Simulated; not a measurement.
Valence configurations of Hs II (all share [Rn]). All-electron calculation, Dirac Kohn-Sham, PBEsol, spin-unpolarised, spherical densities, finite nucleus; open shells fill j = l - 1/2 first; Fermi nuclear charge, rms radius 5.97 fm (estimated from 0.836 A^(1/3) + 0.57 fm). Program: a radial shooting solver on a logarithmic mesh with Libxc functionals. Energies are relative to 5f14 6d5 7s2; eigenvalues in eV.

| valence | E (eV) | e(5f5/2) | e(5f7/2) | e(6d3/2) | e(6d5/2) | e(7p1/2) |
|---|---|---|---|---|---|---|
| 5f14 6d5 7s2 | 0.000 | -53.864 | -49.373 | -15.037 | -12.940 | - |
| 5f14 6d6 7s1 | 2.708 | -52.264 | -47.776 | -14.001 | -11.990 | - |
| 5f14 6d5 7s1.5 7p0.5 | 3.114 | -54.435 | -49.944 | -15.505 | -13.386 | -9.579 |
| 5f14 6d4 7s2 7p1 | 4.084 | -56.714 | -52.219 | -17.061 | - | -10.312 |
| 5f14 6d5 7s1 7p1 | 6.255 | -54.997 | -50.505 | -15.963 | -13.823 | -9.866 |
| 5f14 6d3 7s2 7p2 | 11.429 | -60.078 | -55.575 | -19.320 | - | -11.370 |
| 5f13.5 6d5 7s2 7p0.5 | 20.999 | -58.420 | -53.861 | -16.783 | -14.501 | -9.942 |
| 5f13 6d6 7s2 | 38.892 | -60.101 | -55.477 | -16.449 | -14.117 | - |
| 5f13 6d5 7s2 7p1 | 43.932 | -63.045 | -58.416 | -18.563 | -16.098 | -10.590 |
| 5f13 6d6 7p2 | 51.986 | -62.310 | -57.685 | -18.279 | -15.868 | -10.669 |

NIST lists [Rn] 5f14 6d5 7s2 as the ground configuration; this level of theory agrees among the configurations tried. The energies are those of spherical spin-averaged densities, not of single terms.

Cost: 10 timed runs behind this took 0.23 to 0.25 s of wall time each (median 0.24 s), on one thread (processor not recorded).
